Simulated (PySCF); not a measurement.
PySCF input (M06-L/def2-TZVPD):

```python
from pyscf import gto, scf, dft

mol = gto.M(
    atom='''
    C    -2.01841049   -0.14915554    0.27296694
    C    -0.77198483    0.03139212    0.05420311
    C     0.55209102    0.04112125   -0.07484739
    C     1.76745567    0.06286254   -0.20057397
    H     2.82509178    0.08267773   -0.31049218
    ''',
    basis='def2-tzvpd',
    charge=0,
    spin=1,
    verbose=4,
)

mf = dft.UKS(mol, xc='m06l').density_fit(auxbasis='def2-universal-jkfit')
mf.grids.level = 4
mf.conv_tol = 1e-9
mf.max_cycle = 100
mf.max_memory = 1500
mf.kernel()
if not mf.converged:
    mf = mf.newton()
    mf.kernel(mf.make_rdm1())
for _ in range(2):
    mo, _, stable, _ = mf.stability(return_status=True)
    if stable:
        break
    mf.kernel(mf.make_rdm1(mo, mf.mo_occ))
mf.analyze()
```

End of the output:

```
Extra cycle  E= -152.810924867611  delta_E= 1.95e-09  |g|= 5.65e-05  |ddm|= 0.000232
converged SCF energy = -152.810924867611  <S^2> = 0.77945267  2S+1 = 2.0292389
uhf_internal: lowest eigs of H = [0.00268466 0.03169489 0.16141964]
<class 'pyscf.df.df_jk.DFUKS'> wavefunction is stable in the internal stability analysis
**** SCF Summaries ****
Total Energy =                        -152.810924867610623
Nuclear Repulsion Energy =              70.487864260067710
One-electron Energy =                 -343.349444792524764
Two-electron Energy =                  120.050655664846431
Two-electron Coulomb Energy =          141.922793106096236
DFT Exchange-Correlation Energy =      -21.872137441249798
HOMO-LUMO gap [eV] =                     0.936307155957751
**** MO energy ****
                             alpha | beta                alpha | beta
MO #1   energy= -10.1141719848735  | -10.1142891154706  occ= 1 | 1
MO #2   energy= -10.1123829204429  | -10.1092706001266  occ= 1 | 1
MO #3   energy= -10.1041879231766  | -10.0965343406204  occ= 1 | 1
MO #4   energy= -10.0989758276876  | -10.0948631283888  occ= 1 | 1
MO #5   energy= -0.802369955206945 | -0.792337208185156 occ= 1 | 1
MO #6   energy= -0.734465373115235 | -0.714183837690804 occ= 1 | 1
MO #7   energy= -0.620974188103816 | -0.609312399122366 occ= 1 | 1
MO #8   energy= -0.522570072663154 | -0.516813614436103 occ= 1 | 1
MO #9   energy= -0.371006789981963 | -0.353375572538123 occ= 1 | 1
MO #10  energy= -0.357368949349305 | -0.345587682280993 occ= 1 | 1
MO #11  energy= -0.295273382387822 | -0.26264400602672  occ= 1 | 1
MO #12  energy= -0.272400415343376 | -0.247589182908002 occ= 1 | 1
MO #13  energy= -0.260010810271639 | -0.213180529292579 occ= 1 | 0
MO #14  energy= -0.0931306213357969 | -0.0730632258876232 occ= 0 | 0
MO #15  energy= -0.0803302732259357 | -0.0513778273410197 occ= 0 | 0
MO #16  energy= 0.0059577941742933 | 0.00752815212406068 occ= 0 | 0
MO #17  energy= 0.0282290379953888 | 0.0299768849791776 occ= 0 | 0
MO #18  energy= 0.0685101781678946 | 0.0744142790031073 occ= 0 | 0
MO #19  energy= 0.0752010228031208 | 0.0891792219068245 occ= 0 | 0
MO #20  energy= 0.0854308971347093 | 0.091989872900873  occ= 0 | 0
MO #21  energy= 0.100601689711579  | 0.103481040896092  occ= 0 | 0
MO #22  energy= 0.129887130898281  | 0.134256129594629  occ= 0 | 0
MO #23  energy= 0.150285127833352  | 0.161830813943807  occ= 0 | 0
MO #24  energy= 0.161300553498019  | 0.163240998675984  occ= 0 | 0
MO #25  energy= 0.175883112687663  | 0.173392859825004  occ= 0 | 0
MO #26  energy= 0.176617740407235  | 0.177360282644579  occ= 0 | 0
MO #27  energy= 0.182373215028345  | 0.191183464956855  occ= 0 | 0
MO #28  energy= 0.192344875526599  | 0.194649443398398  occ= 0 | 0
MO #29  energy= 0.194981433114249  | 0.199028957247495  occ= 0 | 0
MO #30  energy= 0.199514007787733  | 0.201309381265259  occ= 0 | 0
MO #31  energy= 0.203871170189646  | 0.206530416699733  occ= 0 | 0
MO #32  energy= 0.219638489824395  | 0.225407540020057  occ= 0 | 0
MO #33  energy= 0.233235550365379  | 0.231802183103637  occ= 0 | 0
MO #34  energy= 0.236866801457666  | 0.235487201906769  occ= 0 | 0
MO #35  energy= 0.236907824841753  | 0.237664667649024  occ= 0 | 0
MO #36  energy= 0.278609130904891  | 0.279899286300668  occ= 0 | 0
MO #37  energy= 0.287527804847058  | 0.28926602658094   occ= 0 | 0
MO #38  energy= 0.29193671195549   | 0.292486455414745  occ= 0 | 0
MO #39  energy= 0.31207110109788   | 0.316513814525042  occ= 0 | 0
MO #40  energy= 0.331384784939202  | 0.325814122246011  occ= 0 | 0
MO #41  energy= 0.331419180381358  | 0.329433242252507  occ= 0 | 0
MO #42  energy= 0.379303359687297  | 0.376558881102081  occ= 0 | 0
MO #43  energy= 0.38517869260758   | 0.386301889685506  occ= 0 | 0
MO #44  energy= 0.387386054223165  | 0.391068474514229  occ= 0 | 0
MO #45  energy= 0.405697590739996  | 0.411535245318834  occ= 0 | 0
MO #46  energy= 0.441251901590688  | 0.440755854196227  occ= 0 | 0
MO #47  energy= 0.441543119108929  | 0.441789129879334  occ= 0 | 0
MO #48  energy= 0.496269292751102  | 0.498974651040119  occ= 0 | 0
MO #49  energy= 0.506358110271836  | 0.506954363184795  occ= 0 | 0
MO #50  energy= 0.506368603492908  | 0.518897698952124  occ= 0 | 0
MO #51  energy= 0.518229854673477  | 0.531422346395444  occ= 0 | 0
MO #52  energy= 0.530691340894001  | 0.531484115266757  occ= 0 | 0
MO #53  energy= 0.542224579125693  | 0.544386939650245  occ= 0 | 0
MO #54  energy= 0.550356682232118  | 0.554462584169529  occ= 0 | 0
MO #55  energy= 0.576007037011579  | 0.573815693894776  occ= 0 | 0
MO #56  energy= 0.59354087479754   | 0.597766728419259  occ= 0 | 0
MO #57  energy= 0.623242817205952  | 0.625577691638366  occ= 0 | 0
MO #58  energy= 0.672429279498562  | 0.673637668688868  occ= 0 | 0
MO #59  energy= 0.678696681491747  | 0.678317140031129  occ= 0 | 0
MO #60  energy= 0.684902088760739  | 0.684136808771434  occ= 0 | 0
MO #61  energy= 0.696454091765533  | 0.708309237092779  occ= 0 | 0
MO #62  energy= 0.696679316932178  | 0.708473028630325  occ= 0 | 0
MO #63  energy= 0.780623528373818  | 0.792946361038304  occ= 0 | 0
MO #64  energy= 0.801583386038991  | 0.817423239911146  occ= 0 | 0
MO #65  energy= 0.801646698826356  | 0.818569114045143  occ= 0 | 0
MO #66  energy= 0.820579051533688  | 0.823827608416064  occ= 0 | 0
MO #67  energy= 0.896423904203057  | 0.894545724014219  occ= 0 | 0
MO #68  energy= 0.900864662826101  | 0.912977834876285  occ= 0 | 0
MO #69  energy= 0.910763192206133  | 0.913746384212777  occ= 0 | 0
MO #70  energy= 0.94052197173701   | 0.952302961575013  occ= 0 | 0
MO #71  energy= 0.94099265557824   | 0.955465878846936  occ= 0 | 0
MO #72  energy= 0.995045415446111  | 1.00894369163025   occ= 0 | 0
MO #73  energy= 1.03251861419943   | 1.04411994987564   occ= 0 | 0
MO #74  energy= 1.06110941381423   | 1.07822082022179   occ= 0 | 0
MO #75  energy= 1.16636613501799   | 1.17750944077565   occ= 0 | 0
MO #76  energy= 1.16702275252595   | 1.17809633267382   occ= 0 | 0
MO #77  energy= 1.29240057088711   | 1.29247913118204   occ= 0 | 0
MO #78  energy= 1.31506873245346   | 1.32156284558717   occ= 0 | 0
MO #79  energy= 1.34072928109319   | 1.36455156766256   occ= 0 | 0
MO #80  energy= 1.42246212789713   | 1.4385311964675    occ= 0 | 0
MO #81  energy= 1.50954883718092   | 1.51763394404119   occ= 0 | 0
MO #82  energy= 1.52804708517782   | 1.53226131545326   occ= 0 | 0
MO #83  energy= 1.57538348281121   | 1.57703835568581   occ= 0 | 0
MO #84  energy= 1.61926833514926   | 1.62554110328402   occ= 0 | 0
MO #85  energy= 1.70232231469669   | 1.72037035830408   occ= 0 | 0
MO #86  energy= 1.71522017707073   | 1.72273201605542   occ= 0 | 0
MO #87  energy= 1.73814883532667   | 1.74027379280901   occ= 0 | 0
MO #88  energy= 1.80019103672043   | 1.8110089983091    occ= 0 | 0
MO #89  energy= 1.82062865605515   | 1.82501713874081   occ= 0 | 0
MO #90  energy= 1.83140337766183   | 1.83411826982183   occ= 0 | 0
MO #91  energy= 1.86433834643677   | 1.87818072202549   occ= 0 | 0
MO #92  energy= 1.87993142846878   | 1.88632294278866   occ= 0 | 0
MO #93  energy= 1.96615935808155   | 1.98154566735977   occ= 0 | 0
MO #94  energy= 1.99708102723828   | 2.00283726467099   occ= 0 | 0
MO #95  energy= 2.00293799118731   | 2.01019033539194   occ= 0 | 0
MO #96  energy= 2.12122318228428   | 2.12652424252322   occ= 0 | 0
MO #97  energy= 2.21446669034965   | 2.21608843945596   occ= 0 | 0
MO #98  energy= 2.36471258579949   | 2.37483956034349   occ= 0 | 0
MO #99  energy= 2.36853846151792   | 2.37528930231626   occ= 0 | 0
MO #100 energy= 2.4210140840034    | 2.43785292563063   occ= 0 | 0
MO #101 energy= 2.43234004093069   | 2.4417852728864    occ= 0 | 0
MO #102 energy= 2.4811433755595    | 2.49780437178122   occ= 0 | 0
MO #103 energy= 2.48115132208609   | 2.49800072756845   occ= 0 | 0
MO #104 energy= 2.57783092330136   | 2.57450283384334   occ= 0 | 0
[...]
```
